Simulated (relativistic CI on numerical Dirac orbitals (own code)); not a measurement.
## Fm³⁺: 5f valence photoemission

Computed with this model: Dirac-Coulomb-Breit CI, separate exchange-only KLI orbitals for each configuration, model QED, valence Slater integrals scaled by 0.9, multiplet model of photoemission in the sudden approximation; configurations [Rn] 5f11 → [Rn] 5f10; 300 K; Lorentzian 0.2 eV and Gaussian 0.3 eV FWHM. Energies are those of the free ion, without screening or charge transfer. The energies are binding energies and can lie tens of eV above those of solids. S is read from ⟨S²⟩ = S(S + 1).

Field parameters in Wybourne normalisation; cubic f-shell fields have B⁴₄ = √(5/14) B⁴₀ and B⁶₄ = −√(7/2) B⁶₀. The field is a parameter set, without covalency.

free ion: ground-state S = 1.43, centroid 40.05 eV. Peaks (eV, height): 37.5 (100), 39.1 (55), 40.3 (65), 41.2 (79), 41.9 (64).

D3h, B20 = -650, B40 = -1730, B60 = -2250, B66 = -650 cm⁻¹: ground-state S = 1.43, centroid 40.06 eV. Peaks (eV, height): 37.5 (100), 39.1 (57), 40.3 (65), 41.3 (77), 42.0 (60).

Oh, B40 = -7440, B60 = 2170 cm⁻¹: ground-state S = 1.43, centroid 40.06 eV. Peaks (eV, height): 37.6 (100), 39.1 (59), 40.4 (68), 41.4 (71), 42.0 (53).

Oh, B40 = -7440, B60 = 1130 cm⁻¹: ground-state S = 1.43, centroid 40.06 eV. Peaks (eV, height): 37.6 (100), 39.1 (63), 40.4 (68), 41.3 (72), 42.0 (54).

Oh, B40 = 5200, B60 = 510 cm⁻¹: ground-state S = 1.43, centroid 40.06 eV. Peaks (eV, height): 37.5 (100), 39.1 (59), 40.3 (66), 41.3 (77), 42.0 (56).

Strongest unbroadened transitions for Oh, B40 = 5200, B60 = 510 cm⁻¹:

```csv
Energy (eV),Relative strength
37.45,36.5
37.47,49.2
37.53,100.0
37.54,52.0
37.55,47.4
39.06,23.4
39.11,25.3
40.17,21.1
40.33,21.7
40.34,26.2
40.36,21.5
41.19,32.8
41.20,25.6
41.22,25.2
41.31,23.1
42.00,28.7
42.02,52.5
42.03,55.8
```
